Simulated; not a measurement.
Species: C6H11 (charge 0, doublet). It need not be the lowest isomer of its formula. 
Coordinates optimised at B3LYP-D3(BJ)/def2-TZVP:
```xyz
17

C      2.4986    -0.1267     0.0227
C      1.0991    -0.6166    -0.1818
C     -0.0293     0.0941    -0.2120
C     -0.1151     1.5842    -0.0435
C     -1.3619    -0.5930    -0.4193
C     -2.2509    -0.5469     0.7749
H      2.9512    -0.6024     0.8979
H      3.1288    -0.3865    -0.8332
H      2.5574     0.9512     0.1631
H      1.0099    -1.6912    -0.3226
H     -0.5465     2.0433    -0.9388
H      0.8496     2.0508     0.1416
H     -0.7814     1.8367     0.7857
H     -1.8796    -0.1413    -1.2744
H     -1.1756    -1.6391    -0.7062
H     -1.8296    -0.6268     1.7683
H     -3.3273    -0.5660     0.6735
```
Charge 0, spin multiplicity 2.

Total electronic energies in hartree. Valence correlation only, unless marked. Open shells are spin-unrestricted. No spin-orbit coupling. Non-relativistic unless marked X2C. CBS(X,Y): correlation extrapolated as X^-3; Hartree-Fock from the larger set. [CCSD(T)-MP2]/basis is that difference in the basis named.

```tsv
level	program	energy (Eh)
PBE-D3(BJ)/def2-TZVPD	unnamed code + dftd3	-234.94137
BLYP-D3(BJ)/def2-TZVPD	unnamed code + dftd3	-235.15547
BLYP-D4/def2-TZVPD	unnamed code + dftd4	-235.15570
revPBE/def2-TZVPD	unnamed code	-235.19024
B3LYP-D3(BJ)/def2-TZVPD	unnamed code + dftd3	-235.29936
PBE0/6-31G*	unnamed code	-234.88490
PBE0-D3(BJ)/def2-TZVPD	unnamed code + dftd3	-234.98186
BHLYP-D4/def2-TZVPD	unnamed code + dftd4	…
r2SCANh/def2-TZVPD	unnamed code	-235.10901
HSE06-D4/def2-TZVPD	unnamed code + dftd4	-234.96518
LC-wPBE-D3(BJ)/def2-TZVPD	unnamed code + dftd3	-235.12439
B2PLYP-D4/def2-TZVPD	unnamed code + dftd4	-235.03683
MP2/6-31G	unnamed code	-233.97756
SCS-MP2/STO-3G	unnamed code	-231.07882
SCS-MP2/6-31G	unnamed code	-233.98312
SCS-MP2/6-31G*	unnamed code	-234.29309
SCS-MP2/cc-pVTZ	unnamed code	-234.63116
SCS-MP2/cc-pwCVTZ	unnamed code	-234.64560
CCSD(T)/cc-pVDZ	unnamed code	-234.48932
X2C-CCSD(T)/cc-pVTZ-DK	unnamed code	-234.82285
CCSD(T) with core electrons/cc-pwCVTZ	unnamed code	-235.03868
RI-MP2/CBS(cc-pVTZ,cc-pVQZ)+[CCSD(T)-MP2]/cc-pVDZ	unnamed code	-234.8559
RI-MP2/CBS(cc-pVTZ,cc-pVQZ)+[CCSD(T)-MP2]/cc-pVTZ	unnamed code	-234.8560
```

**Question.** Some entries are withheld; supply them.

**Answer.** 
- BHLYP-D4/def2-TZVPD, energy (Eh): -235.12764
